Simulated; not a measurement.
```yaml
crystal:
  periodic: [false, false, false]
  atoms:
    - {symbol: Ga, position_ang: [-0.000747, 0.002186, -2.479011]}
    - {symbol: N, position_ang: [-0.005658, 0.003207, -0.356445]}
    - {symbol: C, position_ang: [-0.002466, 0.001392, 0.800978]}
    - {symbol: C, position_ang: [0.001374, -0.002335, 2.247741]}
    - {symbol: H, position_ang: [-1.031484, -0.036940, 2.625200]}
    - {symbol: H, position_ang: [0.490310, 0.908745, 2.623709]}
    - {symbol: H, position_ang: [0.548427, -0.881969, 2.618521]}
    - {symbol: H, position_ang: [1.558127, 0.003461, -2.687909]}
    - {symbol: H, position_ang: [-0.780305, 1.350433, -2.697898]}
    - {symbol: H, position_ang: [-0.777568, -1.348180, -2.694886]}
basis:
  gaussian: {orbitals: def2-TZVP, nuclear_model: gaussian}
magnetization: {spin_polarized: true, initial_magnetization: 2}
hamiltonian: {xc: {name: HF}, pseudopotentials: {relativity: none}}
correlation: {method: ccsd}
outputs: {forces: true}
```

```sh
$ dft run in.yaml --threads 4 --pin off --events-out ev --progress --plain --max-ram 3916MiB
```

It prints (some lines left out):

```
Error: YAML parse error: error: line 19 column 1: unknown field `outputs`, expected one of crystal, accuracy, basis, kpoints, hamiltonian, magnetization, projection, total_charge, correlation, batch, efield, external_charges, scf, relax, neb, saddle, md, ramp, phonons, dielectric, real_time, elastic, magnetic_configurations, gw, evaluate, workflow, output, checkpoint, execution
17 | hamiltonian: {xc: {name: HF}, pseudopotentials: {relativity: none…
18 | correlation: {method: ccsd}
19 | outputs: {forces: true}
```

What is wrong with this run?

The input holds a key that doesn't belong there. The program refused the input.

Time and hardware: the run behind this (10 atoms in its input) lasted 0.05 s of wall time on 4 threads of AMD EPYC 7B13. The host was shared, and the program was a development build.
